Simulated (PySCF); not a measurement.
```xyz
4
charge 0 multiplicity 1, angstrom
At    0.0000    0.0000   -0.1587
F     0.0000    0.0000    1.7916
F     2.0274    0.0000   -0.0023
F    -2.0274    0.0000   -0.0023
```

These are results of PySCF, PBE0, basis At def2-TZVP with ECP60, F def2-TZVP (scalar-relativistic core potentials, no spin–orbit coupling, density fitting), not measurements.

This geometry of AtF₃ is a stationary point at this level.

**Question.** What is the point group?

**Answer.** C2v.

**Question.** Is it a minimum?

**Answer.** Yes: all harmonic wavenumbers are real.

**Question.** Which band is strongest in the infrared?

**Answer.** 550 cm⁻¹ (b2), 242 km/mol.

**Question.** What are the dipole moment and the gap between the highest occupied and lowest empty levels?

**Answer.** 2.79 D and 4.40 eV.

**Question.** Give the atomic charges and bond orders.

**Answer.** 
| atom | Mulliken | Löwdin | polar tensor | Mayer order to At1 |
| --- | --- | --- | --- | --- |
| At1 | 1.21 | 1.13 | 1.91 | – |
| F2 | -0.32 | -0.29 | -0.48 | 0.94 |
| F3,4 | -0.45 | -0.42 | -0.71 | 0.76 |

Spin–orbit coupling, left out here, can matter for elements this heavy.

Timing: the PySCF run behind this (4 atoms in its input) needed 40 s (wall time) on 4 threads (processor not recorded).
